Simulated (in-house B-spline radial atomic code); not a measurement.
# Ionising Hs VIII (Hs7+) with different functionals

Computed with a radial B-spline atomic code at the basis-set limit: four-component Dirac-Coulomb Hamiltonian, Fermi nucleus of rms radius 5.96664 fm, spin-restricted, spherical fractional occupations for the functionals, and exact exchange of hybrids averaged over the configuration. The ionisation energy is the difference of two self-consistent energies, [Rn] 5f14 6d1 → [Rn] 5f14, without Breit or QED terms; ε is the level of the shell that loses the electron (mean over j). The electron is taken from both j subshells in proportion to 2j + 1, so the result is a j average, not the step between ground levels.

| method | rung | ΔSCF (eV) | -ε(6d) (eV) |
| --- | --- | --- | --- |
| BHandHLYP | global hybrid | 90.25 | 86.87 |
| HSE06 | range-separated hybrid | 90.11 | 84.54 |
| wB97X | range-separated hybrid | 89.63 | 87.23 |
| CAM-B3LYP | range-separated hybrid | 90.40 | 86.70 |

(1) Among the functionals, which spreads more, the ΔSCF values or the orbital energies?

(2) How do they compare with the NIST value?

Answers

(1) The orbital energies: ΔSCF values span about 0.77 eV and the orbital energies 2.69 eV.

(2) NIST lists 91.7 eV ± 0.5 (semi-empirical, ground level to ground level). Errors run from -2.07 to -1.30 eV. The correlated functionals all miss on the same side by more than they spread, so the cause is common to them (Breit-QED terms, spin polarisation, the choice among j levels, multiplet and fine-structure energies, or a listed next ion that isn't the cheapest removal here) and closeness doesn't rank the functionals.

Cost: 4 timed runs behind this needed 3.4 to 6.9 s of wall time each, on one thread (processor not recorded).
